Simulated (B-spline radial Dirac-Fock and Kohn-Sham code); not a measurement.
In the model described below, a K (1s) vacancy in the Pa⁵⁺ ion, configuration 1s2 2s2 2p6 3s2 3p6 3d10 4s2 4p6 4d10 4f14 5s2 5p6 5d10 6s2 6p6, lives for 0.0074 fs, which corresponds to a natural width of 89.0 eV. Out of 1000 such holes, about 977 decay by emitting a photon and the rest by ordinary Auger emission. The strongest X-ray line is Kα1 (K-L3) at 95862.2 eV, with 48 % of the radiative rate. The strongest electron group is K-L2L3 near 75150 eV, with 19 % of the non-radiative rate.

The computed values come from a radial finite-basis atomic code: independent-particle radiative and Coulomb Auger rates from relativistic LDA hole-state orbitals, with Dirac-Fock energies.
